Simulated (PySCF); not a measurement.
Compounds:
1. SMILES C=C1C=C(F)C[C@@H](F)C1, C7H8F2
2. `C1=CN([SiH2]C#N)C=C1`, C5H6N2Si
3. `C[Si@@](N)([SiH3])OC=O`, C2H9NO2Si2
4. `CC1=CC(F)=CC[C@@H]1F`, C7H8F2
5. `C=C[SiH2]O[Si@H](N)O`, C2H9NO2Si2
6. SMILES C1=CN([SiH3])C(C#N)=C1, C5H6N2Si
7. SMILES CC(=O)C(=O)CO[SiH3], C4H8O3Si

- GIAO PBE0/pcSseg-1 shieldings
- coordinates at the GFN2-xTB level
- code: PySCF
- no relativistic terms, one averaged value for each set of equivalent atoms, no solvent model, one conformer

Chemical shifts δ = σref − σ; ¹H (σref 31.72) and ¹³C (σref 186.93) against TMS, all at this level. Shifts are as computed. Against solution values, carbons near 30 ppm lie about +3 ppm off and those near 130 ppm about +5 ppm. Of 1309 compounds with measured shifts, 239 miss one by over three times the rms of a fit or turn the order of signals round; such compounds aren't used in these exercises. OH and NH positions are gas-phase values without hydrogen bonding to other molecules.

Problem. Which show a ¹³C signal below 10 ppm?

Solution. 3 (0.8: methyl carbon bonded to Si).

Problem. Which show a ¹³C signal above 185 ppm?

Solution. 7 (204.3, 199.8: ketone carbonyl carbon).

Problem. Which show a ¹³C signal between 100 and 160 ppm?

Solution. 1 (144.6, 119.4, 115.6: fully substituted alkene carbon, terminal =CH2 carbon, alkene CH); 2 (128.3, 122.8, 120.1: aromatic CH next to a ring nitrogen, nitrile carbon, aromatic CH); 4 (143.9, 128.2, 105.2: fully substituted alkene carbon, alkene CH); 5 (143.7, 143.5: alkene CH, terminal =CH2 carbon); 6 (134.9, 133.3, 119.7, 118.0: aromatic CH next to a ring nitrogen, aromatic CH, nitrile carbon).

Problem. Which give exactly 4 ¹³C signals?

Solution. 7 (δ 204.3, 199.8, 72.1, 27.9).

Timing: 7 timed runs behind this (PBE0/pcSseg-1 NMR shielding; inputs of 14 to 17 atoms) needed 24 to 60 s of wall time each (median 44 s), on one thread of Arm Neoverse N1 or Arm Neoverse V2. The hosts were shared, so the times are rough.
